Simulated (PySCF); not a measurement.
# MB for M along the halogens

MP2 with triple-zeta basis sets in PySCF, for the lowest determinant that a PBE0 search found; no spin–orbit coupling. De refers to high-spin ground-configuration atoms.

```csv
M,basis,"reference, frozen orbitals",state (unpaired electrons),Re (Å),ωe (cm⁻¹),De (eV)
F,def2-TZVPP,"RHF, 2",singlet (closed shell),1.269,1409,8.07
Cl,def2-TZVPP,"RHF, 6",singlet (closed shell),1.712,863,5.37
Br,def2-TZVPP,"RHF, 10",singlet (closed shell),1.881,710,4.62
I,def2-TZVPP,"RHF, 5",singlet (closed shell),2.105,606,3.81
At,def2-TZVPP,"RHF, 5",singlet (closed shell),2.202,566,3.50
```

The shortest bond is that of BF (1.269 Å), the longest that of BAt (2.202 Å).

Down a group the atoms grow and get heavier, so bonds lengthen and wavenumbers fall; this series shows no clear exception.

Correlated steps freeze the inner cores (2 to 10 orbitals); shallow outer-core shells are correlated. Spin–orbit coupling is left out, which matters for elements this heavy, above all for dissociation energies. Where the molecule has an RHF reference, its open-shell atoms are computed with UHF.
